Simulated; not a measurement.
Reactions of `[BH2][SbH][TeH]`.

Computed with an electronic-structure code on PBE0-D4/def2-TZVP structures; ΔE is electronic, products minus reactants. CBS: MP2 limit from def2 TZ/QZ plus the TZ coupled-cluster correction, frozen cores. This one scheme is used for every species, atoms too. No spin–orbit coupling; open shells (•) take unrestricted orbitals. Spin–orbit coupling would lower the free atoms: a little for B; strongly for Te. Elements past krypton have def2 core potentials. Bonds to Ga, Ge, Sb, Te are less sure, by a few kJ/mol each and by 10 to 20 or more in all where they break to atoms, as the def2 sets lack core-valence functions. Scalar relativity is left out up to krypton. Each species was taken in one conformer, which may not be the lowest. Close contacts that the SMILES don't draw, and that count in the energies: H···Al 1.99 Å in `B[NH][AlH][Cl]`.

```csv
reaction,HF/CBS(def2) (kcal/mol),CCSD/CBS(def2) (kcal/mol),CCSD(T)/CBS(def2) (kcal/mol)
`[BH2][SbH][TeH]` + `CSC=N` → `BN=CSC` + `[SbH2][TeH]`,-23.4,-23.1,-23.4
`[BH2][SbH][TeH]` + `[OH][Ga]([Cl])[O][SiH3]` → `B[O][Ga]([Cl])[O][SiH3]` + `[SbH2][TeH]`,-32.5,-27.6,-27.2
`[BH2][SbH][TeH]` + SiH₄ → `[BH2][SbH][SiH3]` + H₂Te,13.0,11.1,11.0
`[BH2][SbH][TeH]` + `[CH3][GeH]([NH2])[F]` → `B[NH][GeH]([CH3])[F]` + `[SbH2][TeH]`,-31.6,-29.2,-29.1
`[BH2][SbH][TeH]` → B• + 4 H• + Sb• + Te•,288.3,414.6,422.5
`[BH2][SbH][TeH]` + H₂ → `[SbH2][TeH]` + BH₃,-7.8,-0.3,1.2
`[BH2][SbH][TeH]` + `C=C=N` → `BN=C=C` + `[SbH2][TeH]`,-27.6,-25.1,-25.1
`[BH2][SbH][TeH]` + `[NH2][AlH][Cl]` → `B[NH][AlH][Cl]` + `[SbH2][TeH]`,-23.3,-24.2,-24.7
`[BH2][SbH][TeH]` + CH₄ → `[BH2][SbH][CH3]` + H₂Te,29.0,28.8,29.0
`[BH2][SbH][TeH]` + `[NH2][AlH2]` → `B[NH][AlH2]` + `[SbH2][TeH]`,-29.4,-26.2,-26.0
```

Largest T1 diagnostic: 0.017, for `BN=C=C`.

Wall-clock times of runs on species here (2 to 12 atoms): PBE0-D4/def2-TZVP relaxation (21 runs), 0.15 to 74 s each on 2 to 4 threads, plus one NVIDIA H100 GPU for 2 of the runs; PBE0-D4/def2-TZVP vibrational analysis (19 runs), 0.15 s to 4.8 min each on 2 to 4 threads, plus one NVIDIA H100 GPU for one of the runs. They ran on various AMD EPYC, Arm Neoverse and Intel Xeon processors (where recorded). Some hosts and some GPUs were shared with other jobs. The program was a development build.
